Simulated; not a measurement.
Reactions of `[F][Zn][BH][SiH3]`.

Program: an electronic-structure code. Geometries: PBE0-D4/def2-TZVP. ΔE: electronic, gas phase. CBS: MP2 limit from def2 TZ/QZ plus the TZ coupled-cluster correction, frozen cores. This one scheme is used for every species. DFT in def2-TZVPP. def2 core potentials past Kr. For Sn outer-core shells are correlated without core-valence functions, which leaves a few kJ/mol of doubt a bond. Scalar relativity is left out up to krypton. One conformer a species, not always the lowest.

```tsv
reaction	CCSD(T)/CBS(def2) (kcal/mol)
`[F][Zn][BH][SiH3]` + `[CH3][SnH2][Cl]` → `[CH3][SnH2][BH][SiH3]` + `[F][Zn][Cl]`	?
`[F][Zn][BH][SiH3]` + `OBC[SiH3]` → `[F][Zn][CH2][SiH3]` + `OBB[SiH3]`	?
`[F][Zn][BH][SiH3]` + `C[B-]1(Cl)OC(C(F)(F)F)=CC(C(F)(F)F)=[O+]1` → `[F][Zn-]1[O]C(C(F)(F)F)=CC(C(F)(F)F)=[O+]1` + `CB(Cl)B[SiH3]`	4.8
`[F][Zn][BH][SiH3]` + `[SiH3]NCBCl` → `[F][Zn][CH2]BCl` + `[SiH3]BN[SiH3]`	-60.7
`[F][Zn][BH][SiH3]` + HCl → `[SiH3]BCl` + `[F][ZnH]`	-23.1
`[F][Zn][BH][SiH3]` + `CCOCF` → `FCOB[SiH3]` + `C[CH2][Zn][F]`	-41.3
`[F][Zn][BH][SiH3]` + CH₃NH₂ → `CNB[SiH3]` + `[F][ZnH]`	?
`[F][Zn][BH][SiH3]` + `O[SiH](F)F` → `F[SiH](F)O[SiH3]` + `[BH2][Zn][F]`	-26.6
`[F][Zn][BH][SiH3]` + `O[SiH](S)Cl` → `[SiH3]O[SiH](S)Cl` + `[BH2][Zn][F]`	-26.4
`[F][Zn][BH][SiH3]` + `CO[SiH2]Cl` → `[BH2][Zn][F]` + `[SiH3]CO[SiH2]Cl`	2.4
```

(1) Fill in the missing values. (Best estimate.)

Largest T1 diagnostic: 0.018, for `[F][ZnH]`.

## Answers

(1) The program gave: `[F][Zn][BH][SiH3]` + `[CH3][SnH2][Cl]` → `[CH3][SnH2][BH][SiH3]` + `[F][Zn][Cl]`: -4.6 kcal/mol; `[F][Zn][BH][SiH3]` + `OBC[SiH3]` → `[F][Zn][CH2][SiH3]` + `OBB[SiH3]`: +7.9 kcal/mol; `[F][Zn][BH][SiH3]` + CH₃NH₂ → `CNB[SiH3]` + `[F][ZnH]`: -39.1 kcal/mol.

Wall-clock times of runs on species here (2 to 20 atoms): PBE0-D4/def2-TZVPP single point (28 runs), 0.2 to 18 s each on 2 to 11 threads, plus one NVIDIA H100 GPU for 2 of the runs; PBE0-D4/def2-TZVP vibrational analysis (19 runs), 1.5 s to 3.5 min each on 2 to 11 threads, plus one NVIDIA H100 GPU for one of the runs. They ran on various AMD EPYC, Arm Neoverse and Intel Xeon processors (where recorded). Some hosts were shared, so the times are rough. The program was a development build.
